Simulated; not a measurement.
Reactions of CH7FSi2, SMILES `FC[SiH2][SiH3]`.

Program: an electronic-structure code. Geometries: PBE0-D4/def2-TZVP. ΔE: electronic, gas phase. CCSD(T)/CBS adds triple-zeta CCSD(T) − MP2 to the extrapolated MP2 energy (def2 sets, frozen cores). This one scheme is used for every species. DFT in def2-TZVPP. B3LYP here is the variant with VWN-RPA as its local correlation; programs differ in this. Triplets are unrestricted, without spin–orbit coupling. Elements past krypton have def2 core potentials. For Br, Ga, Se, Sn, Te outer-core shells are correlated without core-valence functions, which leaves a few kJ/mol of doubt a bond. Scalar relativity is left out up to krypton. Each species was taken in one conformer, which may not be the lowest.

| reaction | B3LYP-D4 (kJ/mol) |
| --- | --- |
| `FC[SiH2][SiH3]` + `B[CH2][SnH2][F]` → `FC[SiH2][SnH2][F]` + `BC[SiH3]` | -22 |
| `FC[SiH2][SiH3]` + H₂Se → `[SiH3][SiH2][SeH]` + fluoromethane | -82 |
| `FC[SiH2][SiH3]` → `FC[SiH3]` + `[SiH2]` | 235 |
| `FC[SiH2][SiH3]` + `F[CH2][SnH3]` → `FC[CH](F)[SnH3]` + disilane | -4 |
| `FC[SiH2][SiH3]` + `CO[CH2][GaH2]` → `[SiH3][SiH2][CH2][GaH2]` + `COCF` | -96 |
| `FC[SiH2][SiH3]` + `O=C1C[SiH]1O` → `O[SiH2][SiH2]CF` + `O=C1C[SiH2]1` | 15 |
| `FC[SiH2][SiH3]` + `F[C@H]1C[Si@@H]1Br` → `FC[SiH2]Br` + `F[C@H]1C[Si@H]1[SiH3]` | -16 |
| `FC[SiH2][SiH3]` + `CC(N)S` → `NC(S)C[SiH3]` + `FC[SiH3]` | 8 |
| `FC[SiH2][SiH3]` → `[CH2]` (triplet) + `F[SiH2][SiH3]` | 241 |
| `FC[SiH2][SiH3]` + H₂Te → `[SiH3][SiH2]C[TeH]` + H–F | -70 |

Task: Give the CCSD(T)/CBS values in the same order. (Estimate.)

Result: the program gave: -16, -87, 238, -7, -104, 14, -18, 6, 238, -95 kJ/mol.

Largest T1 diagnostic: 0.017, for `O=C1C[SiH2]1`.

Wall-clock times of runs on species here (2 to 14 atoms): PBE0-D4/def2-TZVPP single point (28 runs), 0.15 to 6 s each; PBE0-D4/def2-TZVP vibrational analysis (19 runs), 0.9 s to 3.6 min each. They ran on 2 to 4 threads of various AMD EPYC, Arm Neoverse and Intel Xeon processors (where recorded). Some hosts were shared, so the times are rough. The program was a development build.
